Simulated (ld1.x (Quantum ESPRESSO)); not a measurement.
Pseudopotential generation for rhenium: PAW, PW91, scalar-relativistic.

ld1.x (Quantum ESPRESSO) 7.5 input, shortened:

```
&input
   title='Re', zed=75., rel=1, dft='PW91', iswitch=3,
   config='[Xe] 4f14 5d5 6s1.5 6p0.5'
 /
 &inputp
   pseudotype=3, lpaw=.true., tm=.true., lloc=-1, rcloc=1.90,
   nlcc=.false.,
   which_augfun='BESSEL', rmatch_augfun=1.20
 /
6
5S  1  0   2.00   0.00  1.45  2.00  0.0
6S  2  0   1.50   0.00  1.45  2.00  0.0
5P  2  1   6.00   0.00  1.80  2.25  0.0
6P  3  1   0.50   0.00  1.80  2.25  0.0
5D  3  2   5.00   0.00  2.10  2.80  0.0
5D  3  2   0.00   4.25  2.10  2.80  0.0
 &test
   configts(1)='5s2 5p6 5d5 6s1.5 6p0.5'
 /
```

(1) Is the overlap operator S = 1 + Σ q|β⟩⟨β| positive definite (Bessel basis up to 400 Ry)?

Results:

(1) No: its lowest eigenvalue is -1.178, in the p channel, so the generalised eigenproblem breaks down once the basis is large enough.

Its largest configuration-test error is -13 meV (5s2 5p6 5d5 6s1 6p0). Test run stopped at test 3 of 7 (negative rho).

The ghost test of this file was not conclusive. Its overlap operator is not positive definite in a basis up to 400 Ry (lowest eigenvalue p -1.18), so the file is unfit for use: the generalised eigenproblem breaks down once the basis is large enough, and its test numbers describe a broken file.

The calculation behind this took 7 s (wall time) on one thread (processor not recorded).
